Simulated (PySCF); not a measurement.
How methods differ on the ionisation energy of Am⁶³⁺

Am⁶³⁺ [Ar] 3d10 4s2 4p2 (3P) → Am⁶⁴⁺ [Ar] 3d10 4s2 4p1 (2P), as a difference of total energies. Calculation: PySCF 2.14, in an even-tempered Gaussian basis (18 s from 10 bohr⁻², ratio 2.5; 14 p from 13 bohr⁻², ratio 2.5; 7 d from 23 bohr⁻², ratio 2.5; 4 f from 61 bohr⁻², ratio 2.7; 4 g from 92 bohr⁻², ratio 2.7); the spin-free X2C one-electron Hamiltonian (Gaussian nucleus). Correlated levels: outer shells: [Ne] frozen; virtual orbitals above 40 to 60 times the deepest correlated orbital energy dropped. The calculations carry no spin-orbit coupling.

| method | ionisation energy (eV) |
| --- | --- |
| UHF | 4384.4 |
| LDA | 4386.8 |
| PBE | 4386.2 |
| PBE0 | 4386.0 |
| r2SCAN | 4386.4 |
| PW91 | 4386.9 |
| M06-L | 4384.6 |
| MP2 (outer shells) | 4385.6 |
| SCS-MP2 (outer shells) | 4385.3 |

Spin-orbit coupling is strong in these open shells (close to jj coupling). The scalar numbers leave it out and a first-order estimate fails, so it can dominate the gap to the real levels.

Breit and QED terms and the two-electron picture change are absent.

For comparison: 4642 ± 19 eV (theoretical estimate listed by NIST; NIST Atomic Spectra Database, ionization energies).
